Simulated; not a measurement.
Fr I, configuration [Rn] 7s(up 1, down 0). Method: non-relativistic Kohn-Sham, TPSS, spin-polarised, spherical densities, point nucleus; meta-GGA in the generalised Kohn-Sham scheme; relativity is left out, which matters for an element this heavy; computed with a radial shooting solver on a logarithmic mesh with Libxc functionals. Some entries of the table are withheld. Estimate them.

| orbital | occ. | eigenvalue (eV) | <r> (bohr) | <1/r> (bohr^-1) |
|---|---|---|---|---|
| 1s up | 1 | -89448.79 | 0.01738 | 86.46 |
| 1s down | 1 | -89448.79 | 0.01738 | 86.46 |
| 2s up | 1 | -15299.62 | 0.07293 | 20.45 |
| 2s down | 1 | -15299.62 | 0.07293 | 20.45 |
| 2p up | 3 | -14765.33 | 0.06156 | 20.48 |
| 2p down | 3 | -14765.33 | 0.06156 | 20.48 |
| 3s up | 1 | -3758.747 | 0.1824 | 8.006 |
| 3s down | 1 | -3758.746 | 0.1824 | 8.006 |
| 3p up | 3 | -3501.595 | 0.1733 | 7.964 |
| 3p down | 3 | -3501.593 | 0.1733 | 7.964 |
| 3d up | 5 | -3023.132 | 0.1506 | 7.906 |
| 3d down | 5 | -3023.131 | 0.1506 | 7.906 |
| 4s up | 1 | -898.2166 | 0.3937 | 3.577 |
| 4s down | 1 | -898.2148 | 0.3937 | 3.577 |
| 4p up | 3 | -782.1600 | 0.3947 | 3.495 |
| 4p down | 3 | -782.1580 | 0.3947 | 3.495 |
| 4d up | 5 | -567.3665 | 0.3944 | 3.332 |
| 4d down | 5 | -567.3643 | 0.3944 | 3.332 |
| 4f up | 7 | -273.2604 | 0.3898 | 3.063 |
| 4f down | 7 | -273.2577 | 0.3898 | 3.063 |
| 5s up | 1 | -178.3751 | 0.8404 | 1.596 |
| 5s down | 1 | -178.3699 | 0.8404 | 1.596 |
| 5p up | 3 | -136.2091 | 0.8856 | 1.502 |
| 5p down | 3 | -136.2029 | 0.8856 | 1.502 |
| 5d up | 5 | -64.5498 | 1.021 | 1.283 |
| 5d down | 5 | -64.5386 | 1.021 | 1.283 |
| 6s up | 1 | -23.0319 | (1) | 0.6404 |
| 6s down | 1 | -22.9885 | (2) | 0.6408 |
| 6p up | 3 | -12.8060 | 2.308 | 0.5496 |
| 6p down | 3 | -12.7477 | 2.303 | 0.5505 |
| 7s up | 1 | -2.0349 | 6.259 | 0.1940 |

Answer. 
(1) 6s up <r> (bohr): 1.993
(2) 6s down <r> (bohr): 1.991

Cost: the run behind this took 0.22 s (wall time) on one thread (processor not recorded).
